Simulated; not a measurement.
Cost and result up the ladder for (Cl2Al-mu-NHMe)2 (C2H8Al2Cl4N2) (18 atoms). Total charge 0; singlet. Geometry: PBE-D4/def2-SVP.

```xyz
18

Al    0.211    1.282   -0.651
Cl    1.857    2.505   -1.219
Cl   -1.784    1.902   -1.038
N     0.502   -0.562   -1.243
C    -0.478   -1.201   -2.161
Al    0.615   -1.163    0.618
Cl    2.578   -1.861    1.047
Cl   -1.086   -2.317    1.152
N     0.416    0.695    1.207
C    -0.632    1.039    2.204
H     1.443   -0.626   -1.665
H    -0.501   -0.687   -3.143
H    -0.238   -2.270   -2.323
H    -1.490   -1.140   -1.720
H     1.329    1.028    1.556
H    -1.616    0.687    1.842
H    -0.432    0.554    3.180
H    -0.695    2.135    2.357
```

The program on 4 threads of Arm Neoverse V2 on a shared host. Times are rough, and most runs start from the orbitals of an earlier one. r2SCAN0-D4/def2-TZVP serves as the yardstick here, not as an exact answer. Differences are given only for rows in sets of like size (and for xTB, whose basis is part of the method), since another set adds its own error. Binding counts from free atoms at the same level (Al doublet, Cl doublet, N quartet, C triplet, H doublet; other spins of the atoms weren't run), without zero-point energy or a counterpoise term.

Correlated methods freeze 34 core orbitals. The rows differ in basis, and correlated rows in double-zeta sets carry the largest basis error.

Correlated methods converge slowly with the basis, most of all in double-zeta sets.

```json
{"level": "PBE0-D4/def2-SVP", "functions": "204", "binding energy per atom (eV)": "3.92", "difference from r2SCAN0-D4/def2-TZVP (eV)": "–"}
{"level": "PBE-D4/def2-SVP", "functions": "204", "binding energy per atom (eV)": "3.97", "difference from r2SCAN0-D4/def2-TZVP (eV)": "–"}
{"level": "MP2/def2-SVP", "functions": "204", "binding energy per atom (eV)": "3.74", "difference from r2SCAN0-D4/def2-TZVP (eV)": "–"}
{"level": "r2SCAN0-D4/def2-TZVP", "functions": "394", "binding energy per atom (eV)": "3.84", "difference from r2SCAN0-D4/def2-TZVP (eV)": "0.00"}
{"level": "BLYP-D4/def2-TZVP", "functions": "394", "binding energy per atom (eV)": "3.84", "difference from r2SCAN0-D4/def2-TZVP (eV)": "0.00"}
{"level": "PBE-D4/def2-TZVP", "functions": "394", "binding energy per atom (eV)": "3.93", "difference from r2SCAN0-D4/def2-TZVP (eV)": "0.09"}
{"level": "PBE0-D4/def2-TZVP", "functions": "394", "binding energy per atom (eV)": "3.88", "difference from r2SCAN0-D4/def2-TZVP (eV)": "0.04"}
{"level": "r2SCAN-D4/def2-TZVP (with forces)", "functions": "394", "binding energy per atom (eV)": "3.89", "difference from r2SCAN0-D4/def2-TZVP (eV)": "0.05"}
```

Q: Estimate how long each takes.

A: PBE-D4/def2-SVP 3.6 s; MP2/def2-SVP 4.2 s; PBE0-D4/def2-SVP 5.5 s; PBE-D4/def2-TZVP 7.5 s; BLYP-D4/def2-TZVP 8 s; PBE0-D4/def2-TZVP 18 s; r2SCAN-D4/def2-TZVP (with forces) 18 s; r2SCAN0-D4/def2-TZVP 24 s. On shared hardware such times vary by a factor of up to 3.
